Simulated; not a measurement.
Single points on NiI2(THF)2 (C₈H₁₆I₂NiO₂).

```yaml
crystal:
  periodic: [false, false, false]
  atoms:
    - {symbol: Ni, position_ang: [1.231324, -0.007147, 0.934178]}
    - {symbol: I, position_ang: [0.529517, 0.233455, 3.355343]}
    - {symbol: I, position_ang: [3.381140, -0.257251, -0.380046]}
    - {symbol: O, position_ang: [0.182093, 1.424650, 0.001311]}
    - {symbol: C, position_ang: [0.810850, 2.737745, 0.062120]}
    - {symbol: C, position_ang: [-0.348665, 3.720378, 0.094930]}
    - {symbol: C, position_ang: [-1.419999, 2.924737, 0.844648]}
    - {symbol: C, position_ang: [-1.245794, 1.537084, 0.257117]}
    - {symbol: H, position_ang: [1.477883, 2.827271, -0.807367]}
    - {symbol: H, position_ang: [1.413597, 2.781986, 0.986608]}
    - {symbol: H, position_ang: [-0.075968, 4.662228, 0.593525]}
    - {symbol: H, position_ang: [-0.685850, 3.959744, -0.927927]}
    - {symbol: H, position_ang: [-1.196822, 2.898950, 1.924292]}
    - {symbol: H, position_ang: [-2.438188, 3.317785, 0.705322]}
    - {symbol: H, position_ang: [-1.528004, 0.716441, 0.932406]}
    - {symbol: H, position_ang: [-1.767759, 1.423346, -0.709766]}
    - {symbol: O, position_ang: [0.040396, -1.422541, 0.159410]}
    - {symbol: C, position_ang: [0.245601, -2.739998, 0.746951]}
    - {symbol: C, position_ang: [-0.043420, -3.715927, -0.381948]}
    - {symbol: C, position_ang: [0.411251, -2.925019, -1.611100]}
    - {symbol: C, position_ang: [-0.086835, -1.529502, -1.286055]}
    - {symbol: H, position_ang: [-0.417896, -2.821555, 1.619845]}
    - {symbol: H, position_ang: [1.295699, -2.801119, 1.084041]}
    - {symbol: H, position_ang: [0.492915, -4.667472, -0.251914]}
    - {symbol: H, position_ang: [-1.122853, -3.936582, -0.439134]}
    - {symbol: H, position_ang: [1.511919, -2.917510, -1.679276]}
    - {symbol: H, position_ang: [0.003154, -3.309645, -2.557768]}
    - {symbol: H, position_ang: [0.505082, -0.717464, -1.732610]}
    - {symbol: H, position_ang: [-1.154361, -1.397068, -1.537116]}
basis:
  gaussian: {orbitals: def2-TZVP, fitting: {mean_field: def2-universal-jkfit}, initial_orbitals: start.molden}
magnetization: {spin_polarized: true, initial_magnetization: 2}
hamiltonian: {xc: pbe, dispersion: d4}
scf: {omitted_lower_state_checks: [starts]}
output: {forces: true, orbitals: {seedname: orbitals}}
```

The file start.molden holds the orbitals of an earlier run on this structure, at another level or in another basis.

```sh
$ dft run in.yaml --threads 2 --pin off --events-out ev --progress --plain --max-ram 32768MiB --backend cuda --devices 0, --max-vram 18GiB
```

It prints (some lines left out):

```
Functional definition: PBE
1742 factors; integrals over basis functions are off by at most 8.7e-1 eV
mean field evaluation 1: about -69881.2727 eV, gradient 1.2e1 eV
mean field evaluation 2: about -69881.8420 eV, gradient 1.5e0 eV
mean field evaluation 4: about -69881.8593 eV, gradient 1.7e-1 eV
mean field evaluation 8: about -69881.8599 eV, gradient 5.6e-5 eV
mean field evaluation 16: about -69881.8599 eV, gradient 6.1e-6 eV
mean field -69881.85985262 eV, -2568.1109819580 hartree, gradient 6.1e-6 eV, S^2 2.003462; 0 other end points of the search recorded, 0 dependent functions left out
reference -69881.85991761 eV, -2568.1109843464 hartree; 80, 78 occupied and 471, 473 virtual orbitals, 1742 factors
Total energy: -69882.93489674 eV, -2568.1504891007 hartree
Atom 0 at     1.231324    -0.007147     0.934178 Å, force     0.353886    -0.003417     0.267134 eV/Å
Atom 1 at     0.529517     0.233455     3.355343 Å, force     0.007620     0.011921    -0.063743 eV/Å
Atom 2 at     3.381140    -0.257251    -0.380046 Å, force    -0.062574    -0.012826     0.025015 eV/Å
Atom 3 at     0.182093     1.424650     0.001311 Å, force     0.082576    -0.193974    -0.274104 eV/Å
Atom 4 at     0.810850     2.737745     0.062120 Å, force     0.163166     0.231854     0.073763 eV/Å
Atom 5 at    -0.348665     3.720378     0.094930 Å, force     0.012456     0.214898    -0.068352 eV/Å
Atom 6 at    -1.419999     2.924737     0.844648 Å, force    -0.179911     0.048526     0.146292 eV/Å
Atom 7 at    -1.245794     1.537084     0.257117 Å, force    -0.244820    -0.007564     0.090697 eV/Å
Atom 8 at     1.477883     2.827271    -0.807367 Å, force    -0.049545    -0.027801     0.046624 eV/Å
Atom 9 at     1.413597     2.781986     0.986608 Å, force    -0.044357     0.012738    -0.080522 eV/Å
Atom 10 at    -0.075968     4.662228     0.593525 Å, force    -0.016468    -0.071843    -0.023658 eV/Å
Atom 11 at    -0.685850     3.959744    -0.927927 Å, force     0.022493    -0.008890     0.066810 eV/Å
Atom 12 at    -1.196822     2.898950     1.924292 Å, force    -0.024847    -0.001940    -0.067265 eV/Å
Atom 13 at    -2.438188     3.317785     0.705322 Å, force     0.073357    -0.022529    -0.008141 eV/Å
Atom 14 at    -1.528004     0.716441     0.932406 Å, force     0.017783     0.082253    -0.039484 eV/Å
Atom 15 at    -1.767759     1.423346    -0.709766 Å, force     0.027287     0.005048     0.037598 eV/Å
Atom 16 at     0.040396    -1.422541     0.159410 Å, force    -0.235721     0.191525     0.154851 eV/Å
Atom 17 at     0.245601    -2.739998     0.746951 Å, force     0.116999    -0.235815     0.142038 eV/Å
Atom 18 at    -0.043420    -3.715927    -0.381948 Å, force    -0.074446    -0.209108     0.022479 eV/Å
Atom 19 at     0.411251    -2.925019    -1.611100 Å, force     0.101075    -0.051646    -0.211197 eV/Å
Atom 20 at    -0.086835    -1.529502    -1.286055 Å, force     0.019753     0.011641    -0.260429 eV/Å
Atom 21 at    -0.417896    -2.821555     1.619845 Å, force     0.031139     0.028425    -0.059082 eV/Å
Atom 22 at     1.295699    -2.801119     1.084041 Å, force    -0.090178    -0.009015    -0.021104 eV/Å
Atom 23 at     0.492915    -4.667472    -0.251914 Å, force    -0.023713     0.074007    -0.009014 eV/Å
Atom 24 at    -1.122853    -3.936582    -0.439134 Å, force     0.068443     0.005455     0.005027 eV/Å
Atom 25 at     1.511919    -2.917510    -1.679276 Å, force    -0.071909     0.003555    -0.007289 eV/Å
Atom 26 at     0.003154    -3.309645    -2.557768 Å, force     0.011815     0.023407     0.074026 eV/Å
Atom 27 at     0.505082    -0.717464    -1.732610 Å, force    -0.034487    -0.082952     0.025751 eV/Å
Atom 28 at    -1.154361    -1.397068    -1.537116 Å, force     0.043127    -0.005933     0.015279 eV/Å
Dipole moment:    -1.156297     0.006249    -0.880694 e Å
Checks for a lower state left out: starts
```

It took 26 s on 2 threads of AMD EPYC 7R13 on a shared host and a share (18 GiB) of an NVIDIA H100 80GB HBM3, peak host memory 1.2 GiB.

As the first input, with `gaussian: {orbitals: def2-SVP, initial_orbitals: start.molden}`, `hamiltonian: {xc: {text: "exchange = 0.50*pbe_x + 0.50*exact_x\ncorrelation = pbe_c"}}`, `output: {orbitals: {seedname: orbitals}}` (abridged; 17 s):

```
Functional definition: unnamed
mean field -69869.42710956 eV, -2567.6540870775 hartree, gradient 9.6e-6 eV, S^2 2.004883
Total energy: -69869.42714014 eV, -2567.6540882013 hartree
Checks for a lower state left out: starts
```

As the first input, with `gaussian: {orbitals: def2-TZVP, initial_orbitals: start.molden}`, `hamiltonian: {xc: pbe}`, `correlation: {method: rpa}` and without the key `output` (abridged; 22 s):

```
Functional definition: PBE
mean field -69881.85091751 eV, -2568.1106535986 hartree, gradient 2.5e-6 eV, S^2 2.003462
23 core orbitals not correlated: weight in the atoms' cores, before any rotation towards them, 1.000 or more for the frozen orbitals, at most 0.000 for the correlated occupied ones
Total energy: -69856.76871995 eV, -2567.1888998397 hartree
Checks for a lower state left out: starts
```

As the first input, with `gaussian: {orbitals: def2-SVP, initial_orbitals: start.molden}`, `hamiltonian: {xc: {text: "exchange = 0.95*pbe_x + 0.05*exact_x\ncorrelation = pbe_c"}}`, `output: {orbitals: {seedname: orbitals}}` (abridged; 22 s):

```
Functional definition: unnamed
mean field -69862.17064532 eV, -2567.3874169353 hartree, gradient 5.1e-6 eV, S^2 2.002888
Total energy: -69862.17069968 eV, -2567.3874189333 hartree
Checks for a lower state left out: starts
```

As the first input, with `hamiltonian: {xc: r2scan, dispersion: d4}`, `output: {orbitals: {seedname: orbitals}}` (abridged; 31 s):

```
Functional definition: r2SCAN
mean field -69904.50173313 eV, -2568.9430557194 hartree, gradient 8.4e-6 eV, S^2 2.005177
Total energy: -69904.81048580 eV, -2568.9544021708 hartree
Checks for a lower state left out: starts
```

Geometry: r2SCAN-D4/def2-SVP.

In the def2 sets I takes a core potential; there is no spin–orbit coupling. Correlated methods freeze 23 core orbitals; core or outer-core shells of Ni, I are correlated, in sets that lack core-valence functions. Single mean-field runs in def2-TZVP are fitted with def2-universal-jkfit.
